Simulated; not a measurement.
Excited configurations of No IV: one electron is placed in a higher orbital outside [Rn] 5f12. The ground configuration is [Rn] 5f13. All-electron calculation, scalar-relativistic Kohn-Sham, PBE, spin-unpolarised, spherical densities, finite nucleus; Fermi nuclear charge, rms radius 5.9 fm (estimated from 0.836 A^(1/3) + 0.57 fm). Program: a radial shooting solver on a logarithmic mesh with Libxc functionals. Excitation = E - E(ground); binding = E(ion) - E, where the ion is the core of charge +4; n* = 4/sqrt(2 binding) in atomic units, and the quantum defect is n - n*.

outer orbital,excitation (eV),binding (eV),quantum defect,eigenvalue (eV),<r> (bohr)
6d,14.830,30.458,3.327,-25.397,2.192
6f,31.355,13.933,2.047,-11.647,4.374
7s,14.080,31.207,4.359,-27.293,2.773
7p,22.365,22.923,3.918,-19.983,3.501
7d,30.046,15.241,3.221,-13.331,4.832
7f,36.103,9.185,2.132,-7.982,7.584

The Delta-SCF ionisation energy is 45.288 eV (NIST Atomic Spectra Database: 41.5 eV, semi-empirical). Self-interaction in the functional shifts the binding energies and quantum defects, so they are the method's values and not measured ones. Spin polarisation and multiplet splitting are left out, so open shells lie too high by an amount that depends on their filling. Spin-orbit splitting is averaged out at the scalar-relativistic level.

Beside tabulated values, note that spin-unpolarised runs miss the spin-polarisation part of the exchange energy of open shells, and scalar-relativistic runs lack spin-orbit coupling.

Cost: 8 timed runs behind this took 0.15 to 0.17 s of wall time each (median 0.16 s), on one thread (processor not recorded).
